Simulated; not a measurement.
Reactions of `OB(F)F`.

Gas-phase electronic energies from the program, PBE0-D4/def2-TZVP geometries. CBS: MP2 limit from def2 TZ/QZ plus the TZ coupled-cluster correction, frozen cores. Small cases extrapolate CCSD(T) itself. Functionals use def2-TZVPP. No spin–orbit coupling; open shells (•) take unrestricted orbitals. Elements past krypton have def2 core potentials. Bonds to Br, I are less sure, by a few kJ/mol each and by 10 to 20 or more in all where they break to atoms, as the def2 sets lack core-valence functions. Scalar relativity is left out up to krypton. One conformer a species, not always the lowest.

```tsv
reaction	CCSD(T)/CBS(def2) (kJ/mol)
`OB(F)F` + `[CH3]`• → `[O]B(F)F`• + CH₄	66
`OB(F)F` + HI → `FB(F)I` + H₂O	79
`OB(F)F` + `[SiH3]S` → `OB(F)S[SiH3]` + H–F	75
`OB(F)F` + `F[C](F)F`• → `[O]B(F)F`• + `FC(F)F`	60
`OB(F)F` + `[OH]`• → `[O]B(F)F`• + H₂O	10
`OB(F)F` + `CNC` → `CN(C)B(O)F` + H–F	?
`OB(F)F` → H• + `[O]B(F)F`•	?
`OB(F)F` + `CC(=O)O` → `CC(=O)OB(F)F` + H₂O	?
`OB(F)F` + HBr → `OB(F)Br` + H–F	65
`OB(F)F` + `O[SiH3]` → `FB(F)O[SiH3]` + H₂O	-5
```

Task: Fill in the missing values. (An estimate is asked.)

Result: Computed: `OB(F)F` + `CNC` → `CN(C)B(O)F` + H–F: +33.4 kJ/mol; `OB(F)F` → H• + `[O]B(F)F`•: +537.3 kJ/mol; `OB(F)F` + `CC(=O)O` → `CC(=O)OB(F)F` + H₂O: +38.9 kJ/mol.

Largest T1 diagnostic: 0.015, for `CC(=O)O`.

Extrapolated directly: `OB(F)F` + `[CH3]`• → `[O]B(F)F`• + CH₄; `OB(F)F` + `[OH]`• → `[O]B(F)F`• + H₂O; `OB(F)F` → H• + `[O]B(F)F`•.

Wall times of runs on species here (2 to 13 atoms): PBE0-D4/def2-TZVPP single point (21 runs), 0.15 to 15 s each on 2 to 4 threads, plus one NVIDIA H100 GPU for one of the runs; PBE0-D4/def2-TZVP vibrational analysis (20 runs), 0.8 s to 2.7 min each on 2 to 4 threads, plus one NVIDIA H100 GPU for one of the runs. They ran on various AMD EPYC, Arm Neoverse and Intel Xeon processors (where recorded). Some hosts and some GPUs were shared, so the times are rough. The program was a development build.
